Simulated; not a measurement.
CH6AsOP (`C[AsH]OP`), relaxed with RKS PBE0-D4/def2-TZVP from a PBE-D4/def2-SVP geometry. The force threshold is 0.005 eV/Å; the program also tests the step.

Total charge 0; spin multiplicity 1.

Start:

```xyz
10

C     1.650   -0.118   -0.678
As    0.651   -0.576    0.969
O    -1.039   -0.257    0.282
P    -1.885    1.047    0.946
H     2.652   -0.592   -0.643
H     1.775    0.980   -0.736
H     1.097   -0.479   -1.566
H     0.591   -2.084    0.626
H    -3.179    0.407    1.092
H    -2.313    1.672   -0.292
```

```tsv
step	energy (eV)	largest force (eV/Å)	largest move (Å)
1	-73299.2451	0.777	0.000
2	-73299.3026	0.473	0.045
3	-73299.3172	0.113	0.019
4	-73299.3187	0.030	0.027
5	-73299.3192	0.015	0.007
6	-73299.3193	0.008	0.013
7	-73299.3195	0.009	0.039
8	-73299.3195	0.007	0.012
9	-73299.3195	0.004	0.013
10	-73299.3196	0.008	0.017
11	-73299.3196	0.019	0.029
12	-73299.3197	0.024	0.012
13	-73299.3197	0.025	0.011
14	-73299.3198	0.029	0.026
15	-73299.3198	0.031	0.020
16	-73299.3199	0.036	0.022
17	-73299.3199	0.030	0.017
18	-73299.3199	0.036	0.024
19	-73299.3200	0.033	0.009
20	-73299.3200	0.028	0.003
21	-73299.3200	0.014	0.006
22	-73299.3201	0.004	0.014
23	-73299.3201	0.006	0.032
24	-73299.3201	0.014	0.027
25	-73299.3201	0.006	0.006
26	-73299.3201	0.001	0.003
27	-73299.3201	0.002	0.006
```

End:

```xyz
10

C     1.688   -0.165   -0.704
As    0.648   -0.450    0.924
O    -0.956   -0.024    0.188
P    -1.970    0.974    1.015
H     2.651   -0.669   -0.601
H     1.859    0.904   -0.836
H     1.154   -0.564   -1.566
H     0.488   -1.955    0.693
H    -3.154    0.179    0.969
H    -2.410    1.771   -0.082
```

Hardware: 4 threads of a server CPU on a shared host. Wall time 100 s, peak host memory 0.51 GiB.
